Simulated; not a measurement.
Reactions of CH$_{6}$F$_{2}$SiSn, SMILES `[CH3][SnH]([F])[SiH2]F`.

Computed with an electronic-structure code on PBE0-D4/def2-TZVP structures; ΔE is electronic, products minus reactants. CBS: MP2 limit from def2 TZ/QZ plus the TZ coupled-cluster correction, frozen cores. This one scheme is used for every species. Functionals use def2-TZVPP. Elements past krypton have def2 core potentials. For Br, Ga, Sn outer-core shells are correlated without core-valence functions, which leaves a few kJ/mol of doubt a bond. Scalar relativity is left out up to krypton. One conformer a species, not always the lowest.

```json
{"reaction": "`[CH3][SnH]([F])[SiH2]F` + `C=CN[SiH2]C` → `C[SiH2]N[SiH2]F` + `C=[CH][SnH]([CH3])[F]`", "B2PLYP (kJ/mol)": "-91", "CCSD/CBS(def2) (kJ/mol)": "-102", "ωB97X-V (kJ/mol)": "-88", "CCSD(T)/CBS(def2) (kJ/mol)": "-102"}
{"reaction": "`[CH3][SnH]([F])[SiH2]F` + `O[SiH2]O` → `O[SiH2]O[SiH2]F` + `[CH3][SnH2][F]`", "B2PLYP (kJ/mol)": "-118", "CCSD/CBS(def2) (kJ/mol)": "-118", "ωB97X-V (kJ/mol)": "-115", "CCSD(T)/CBS(def2) (kJ/mol)": "-115"}
{"reaction": "`[CH3][SnH]([F])[SiH2]F` + `CCCl` → `[CH3][SnH]([F])[CH2]Cl` + `C[SiH2]F`", "B2PLYP (kJ/mol)": "-10", "CCSD/CBS(def2) (kJ/mol)": "-13", "ωB97X-V (kJ/mol)": "-9", "CCSD(T)/CBS(def2) (kJ/mol)": "-15"}
{"reaction": "`[CH3][SnH]([F])[SiH2]F` + CH₃OH → `CO[SiH2]F` + `[CH3][SnH2][F]`", "B2PLYP (kJ/mol)": "-106", "CCSD/CBS(def2) (kJ/mol)": "-102", "ωB97X-V (kJ/mol)": "-103", "CCSD(T)/CBS(def2) (kJ/mol)": "-100"}
{"reaction": "`[CH3][SnH]([F])[SiH2]F` + `CC[SiH2]Br` → `[CH3][SnH]([F])[Br]` + `CC[SiH2][SiH2]F`", "B2PLYP (kJ/mol)": "7", "CCSD/CBS(def2) (kJ/mol)": "6", "ωB97X-V (kJ/mol)": "4", "CCSD(T)/CBS(def2) (kJ/mol)": "6"}
{"reaction": "`[CH3][SnH]([F])[SiH2]F` + `OP[SiH3]` → `F[SiH2]P[SiH3]` + `[CH3][SnH]([OH])[F]`", "B2PLYP (kJ/mol)": "-73", "CCSD/CBS(def2) (kJ/mol)": "-77", "ωB97X-V (kJ/mol)": "-73", "CCSD(T)/CBS(def2) (kJ/mol)": "-81"}
{"reaction": "`[CH3][SnH]([F])[SiH2]F` + `C#CSS` → `F[SiH2]SS` + `C#[C][SnH]([CH3])[F]`", "B2PLYP (kJ/mol)": "-99", "CCSD/CBS(def2) (kJ/mol)": "-111", "ωB97X-V (kJ/mol)": "-102", "CCSD(T)/CBS(def2) (kJ/mol)": "-111"}
{"reaction": "`[CH3][SnH]([F])[SiH2]F` + `CC[O][SnH3]` → `CC[O][SnH]([CH3])[F]` + `F[SiH2][SnH3]`", "B2PLYP (kJ/mol)": "-18", "CCSD/CBS(def2) (kJ/mol)": "-21", "ωB97X-V (kJ/mol)": "-20", "CCSD(T)/CBS(def2) (kJ/mol)": "-22"}
{"reaction": "`[CH3][SnH]([F])[SiH2]F` + `[OH][GaH2]` → `[OH][GaH][SiH2]F` + `[CH3][SnH2][F]`", "B2PLYP (kJ/mol)": "6", "CCSD/CBS(def2) (kJ/mol)": "7", "ωB97X-V (kJ/mol)": "6", "CCSD(T)/CBS(def2) (kJ/mol)": "7"}
{"reaction": "`[CH3][SnH]([F])[SiH2]F` + `N=C=O` → `O=C=N[SiH2]F` + `[CH3][SnH2][F]`", "B2PLYP (kJ/mol)": "-93", "CCSD/CBS(def2) (kJ/mol)": "-92", "ωB97X-V (kJ/mol)": "-90", "CCSD(T)/CBS(def2) (kJ/mol)": "-88"}
```

Largest T1 diagnostic: 0.018, for `N=C=O`.

Wall-clock times of runs on species here (4 to 15 atoms): PBE0-D4/def2-TZVPP single point (28 runs), 0.9 to 9 s each on 2 to 4 threads, plus one NVIDIA H100 GPU for 2 of the runs; wB97X-V/def2-TZVPP single point (28 runs), 2.7 to 15 s each on 2 to 4 threads, plus one NVIDIA H100 GPU for 2 of the runs; PBE0-D4/def2-TZVP relaxation (28 runs), 6 s to 2.1 min each on 2 to 4 threads, plus one NVIDIA H100 GPU for 4 of the runs; CCSD(T)/def2-TZVPP single point (28 runs), 1.9 s to 15 min each on 2 to 4 threads, plus one NVIDIA H100 GPU for 5 of the runs; PBE0-D4/def2-TZVP vibrational analysis (22 runs), 16 s to 3.6 min each on 2 to 4 threads. They ran on various AMD EPYC, Arm Neoverse and Intel Xeon processors (where recorded). Some hosts and some GPUs were shared, and the program was a development build.
